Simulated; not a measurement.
Species: Po V. Configuration: [Hg].

Calculated with a radial shooting solver on a logarithmic mesh with Libxc functionals: scalar-relativistic Kohn-Sham, r2SCAN, spin-polarised, spherical densities, finite nucleus; meta-GGA in the generalised Kohn-Sham scheme; Fermi nuclear charge, rms radius 5.5628 fm.

Energy parts (eV):
| part | energy |
|---|---|
| total | -603681.87 |
| kinetic | 686717.93 |
| electron-nucleus | -1507110.65 |
| Hartree | 227654.50 |
| exchange-correlation | -10943.65 |

Orbitals (lengths in bohr, moments of r in powers of bohr; <r^-3> diverges for s and p1/2; r(max) is where P^2 peaks):
orbital  occ.  eigenvalue (eV)    r(max)  <r^-3>
1s          2        -93364.65  0.009479       -
2s          2        -16916.44   0.05523       -
2p          6        -14437.38   0.04622   32580
3s          2        -4149.276    0.1557       -
3p          6        -3440.567    0.1564    7648
3d         10        -2737.211    0.1277   910.8
4s          2        -1003.901    0.3495       -
4p          6        -770.7734    0.3694    1903
4d         10        -506.0511    0.3748   202.3
4f         14        -216.0024    0.3355   42.06
5s          2        -215.7196    0.7541       -
5p          6        -149.4170    0.8394   371.6
5d         10         -74.3635    0.9937   28.16
6s          2         -53.9658     1.721       -

The highest occupied level is 6s at -53.966 eV. The electron density at the nucleus is 3.487e+06 e/bohr^3 (large components only). Summed over all electrons, <r^2> = 37.31 bohr^2, which gives a Langevin (diamagnetic) susceptibility term of -29.5 x 10^-6 cm^3/mol. The density falls to 0.001 e/bohr^3 at r = 3.27 bohr.

The run behind this took 0.28 s on one thread (processor not recorded).
